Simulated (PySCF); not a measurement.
CH5GaO3, singlet, at a GFN2-xTB geometry (such geometries of metal compounds can be far from the true shape).

The PySCF input:
```python
from pyscf import gto, scf, dft
from pyscf.prop import polarizability

mol = gto.M(
    atom='''
Ga    0.09262009    0.30088295    0.19858133
O     1.17003086    1.66503500    0.14055510
H     1.74793936    1.74078705   -0.61782513
O    -0.99497662    0.08434453    1.54380040
H    -0.95740219    0.75167209    2.22888970
O     0.14355800   -0.84067298   -1.14129589
C    -0.62560498   -2.01798343   -1.32542587
H    -1.19044496   -1.91954716   -2.25539351
H     0.05659038   -2.86806744   -1.39985966
H    -1.32317351   -2.19396772   -0.50375419
''',
    basis='6-31g',
    verbose=3,
)

mf = dft.RKS(mol)
mf.xc = 'b3lyp'
mf.kernel()
alpha = mf.Polarizability().polarizability()[2, 2]
print('alpha_zz =', alpha)
```

### Question
Estimate the nuclear repulsion energy that B3LYP/6-31G, polarisability run with PySCF returns for this input.

### Answer
390.5624 Eh

### Question
What HOMO energy does B3LYP/6-31G, polarisability give?

### Answer
-7.43 eV

### Question
Predict the number of basis functions from B3LYP/6-31G, polarisability.

### Answer
73

### Question
Predict the Mulliken (on the basis functions themselves) charges in atom order from B3LYP/6-31G, polarisability.

### Answer
Ga1 1.12, O2 -0.76, H3 0.40, O4 -0.76, H5 0.40, O6 -0.70, C7 -0.13, H8 0.15, H9 0.15, H10 0.15

### Question
What is the computed total energy (B3LYP/6-31G, polarisability)?

### Answer
-2191.340889 Ha
